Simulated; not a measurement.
Values are calculated unless marked as measured or tabulated.
U12+, configuration [Hg]. Code: a radial shooting solver on a logarithmic mesh with Libxc functionals. Model: Dirac Kohn-Sham, PBE, spin-unpolarised, spherical densities, point nucleus.

Normalised radial functions P(r) = r R(r) (large component), r in bohr:

r          4f7/2    6s1/2    6p1/2
0.001298  0.0000   0.0920   0.0172
0.001983  0.0000   0.1159   0.0258
0.003055  0.0000   0.1394   0.0398
0.004705  0.0000   0.1533   0.0623
0.007247  0.0001   0.1418   0.0972
0.01116   0.0005   0.0831   0.1461
0.01706   0.0023  -0.0333   0.1983
0.02628   0.0103  -0.1780   0.2175
0.04047   0.0425  -0.2220   0.1280
0.06234   0.1526  -0.0118  -0.1098
0.09603   0.4517   0.3002  -0.3029
0.1479    1.0248   0.1265  -0.0526
0.226     1.6250  -0.4152   0.4047
0.3482    1.6652  -0.0567   0.0574
0.5363    0.9761   0.6517  -0.6192
0.826     0.2789  -0.2373   0.0944
1.272     0.0293  -1.0956   1.0417
1.944     0.0008  -0.4959   0.5937
2.995     0.0000  -0.0407   0.0657
4.613     0.0000  -0.0003   0.0008

4f7/2: eigenvalue -549.87 eV, 0 radial nodes, <r> = 0.357 bohr, 90 % of the charge inside 0.552 bohr. 6s1/2: eigenvalue -205.49 eV, 5 radial nodes at r = 0.0154, 0.0633, 0.163, 0.357, 0.768 bohr, <r> = 1.30 bohr, 90 % of the charge inside 1.81 bohr. 6p1/2 (empty): eigenvalue -183.12 eV, 4 radial nodes at r = 0.0523, 0.155, 0.359, 0.800 bohr, <r> = 1.39 bohr, 90 % of the charge inside 1.93 bohr.

The run behind this took 0.18 s (wall time) on one thread (processor not recorded).
